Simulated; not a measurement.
Pu9+, configuration [Hg] 5f3 6p2.

Method: scalar-relativistic Kohn-Sham, r2SCAN, spin-polarised, spherical densities, finite nucleus; open shells are filled with parallel spins first (spin-orbit coupling, left out, can overturn this in heavy ions); meta-GGA in the generalised Kohn-Sham scheme; Fermi nuclear charge, rms radius 5.8948 fm; computed with a radial shooting solver on a logarithmic mesh with Libxc functionals.

Energy parts (eV):
| part | energy |
|---|---|
| total | -803638.58 |
| kinetic | 952565.78 |
| electron-nucleus | -2030167.57 |
| Hartree | 287199.70 |
| exchange-correlation | -13236.49 |

Orbitals (lengths in bohr, moments of r in powers of bohr; r(max) is where P^2 peaks):
| orbital | occ. | eigenvalue (eV) | r(max) |
|---|---|---|---|
| 1s up | 1 | -122441.7 | 0.007815 |
| 1s down | 1 | -122441.5 | 0.007815 |
| 2s up | 1 | -23226.60 | 0.04671 |
| 2s down | 1 | -23226.57 | 0.04671 |
| 2p up | 3 | -19182.02 | 0.04015 |
| 2p down | 3 | -19181.91 | 0.04015 |
| 3s up | 1 | -6017.506 | 0.1323 |
| 3s down | 1 | -6016.837 | 0.1323 |
| 3p up | 3 | -4896.607 | 0.1356 |
| 3p down | 3 | -4895.894 | 0.1356 |
| 3d up | 5 | -3950.906 | 0.1111 |
| 3d down | 5 | -3950.338 | 0.1111 |
| 4s up | 1 | -1656.744 | 0.2944 |
| 4s down | 1 | -1656.297 | 0.2944 |
| 4p up | 3 | -1289.438 | 0.3153 |
| 4p down | 3 | -1289.092 | 0.3154 |
| 4d up | 5 | -928.2129 | 0.3183 |
| 4d down | 5 | -927.7985 | 0.3183 |
| 4f up | 7 | -550.2849 | 0.2759 |
| 4f down | 7 | -549.5899 | 0.2760 |
| 5s up | 1 | -470.8328 | 0.6094 |
| 5s down | 1 | -468.6529 | 0.6085 |
| 5p up | 3 | -356.0054 | 0.6763 |
| 5p down | 3 | -353.2849 | 0.6752 |
| 5d up | 5 | -235.6067 | 0.7581 |
| 5d down | 5 | -232.1604 | 0.7563 |
| 6s up | 1 | -167.3022 | 1.248 |
| 6s down | 1 | -161.2958 | 1.240 |
| 6p up | 2 | -133.1646 | 1.429 |
| 6p down | 0 | -126.9106 | 1.428 |
| 5f up | 3 | -122.3670 | 0.9318 |
| 5f down | 0 | -117.5560 | 0.9207 |
| 6d up | 0 | -95.6389 | 1.713 |
| 6d down | 0 | -89.7150 | 1.716 |
| 7s up | 0 | -81.2872 | 2.352 |
| 7s down | 0 | -75.7687 | 2.315 |

The highest occupied level is 5f up at -122.37 eV. The configuration is held as typed, so some empty levels lie below it. For comparison, the ionisation energy in NIST's Atomic Spectra Database is 139 eV (theoretical). In exact Kohn-Sham theory the highest level is minus the ionisation energy; the functional's error, spin-orbit coupling or QED terms that a run lacks, the filling of open shells and the uncertainty of a tabulated value can all part the two. Spin moment in Bohr magnetons: 5. The spin density at the nucleus is -95.29 e/bohr^3 (1s -7.23, 2s 2.60, 3s -11.67, 4s 25.56, 5s -53.24, 6s -51.30). The electron density at the nucleus is 8.023e+06 e/bohr^3 (large components only). Summed over all electrons, <r^2> = 29.62 bohr^2, which gives a Langevin (diamagnetic) susceptibility term of -23.5 x 10^-6 cm^3/mol.

Timing: the calculation behind this took 0.32 s of wall time on one thread (processor not recorded).
